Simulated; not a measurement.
Species: Es3+. Configuration: [Rn] 5f10 (the NIST ground configuration). Calculated with a radial shooting solver on a logarithmic mesh with Libxc functionals: Dirac Kohn-Sham, Slater X-alpha with alpha = 0.667, spin-unpolarised, spherical densities, point nucleus; open shells fill j = l - 1/2 first. Some entries of the table are withheld. Estimate them.

orbital  occ.  eigenvalue (hartree)  r(max) (bohr)  <r> (bohr)
1s1/2       2             -5104.423       0.007039         (1)
2s1/2       2             -981.6784        0.04318         (2)
2p1/2       2             -948.5085        0.03012     0.04025
2p3/2       4             -744.4838        0.04003     0.05149
3s1/2       2             -254.1563         0.1225      0.1314
3p1/2       2             -239.1437         0.1129      0.1229
3p3/2       4             -191.2303         0.1324      0.1430
3d3/2       4             -168.2797         0.1011      0.1228
3d5/2       6             -159.0129         0.1062      0.1286
4s1/2       2             -68.12318         0.2717      0.2837
4p1/2       2             -61.23569         0.2671      0.2809
4p3/2       4             -48.27919         0.3041      0.3196
4d3/2       4             -37.58161         0.2907      0.3134
4d5/2       6             -35.27279         0.3010      0.3246
4f5/2       6             -21.16287         0.2513         (3)
4f7/2       8             -20.52565         0.2557         (4)
5s1/2       2                   (5)         0.5534      0.5775
5p1/2       2                   (6)         0.5653      0.5957
5p3/2       4                   (7)         0.6396      0.6772
5d3/2       4              -6.14103            (8)      0.7417
5d5/2       6              -5.64500            (9)      0.7696
6s1/2       2              -3.13212          1.159       1.265
6p1/2       2              -2.28623          1.254       1.402
6p3/2       4              -1.74389          1.463       1.650
5f5/2       6              -1.21204         0.8364       1.085
5f7/2       4              -1.14234         0.8538       1.118

Answer. 
(1) 1s1/2 <r> (bohr): 0.01217
(2) 2s1/2 <r> (bohr): 0.05023
(3) 4f5/2 <r> (bohr): 0.3077
(4) 4f7/2 <r> (bohr): 0.3130
(5) 5s1/2 eigenvalue (hartree): -16.38687
(6) 5p1/2 eigenvalue (hartree): -13.56752
(7) 5p3/2 eigenvalue (hartree): -10.21949
(8) 5d3/2 r(max) (bohr): 0.6782
(9) 5d5/2 r(max) (bohr): 0.7016

The calculation behind this took 0.16 s of wall time on one thread (processor not recorded).
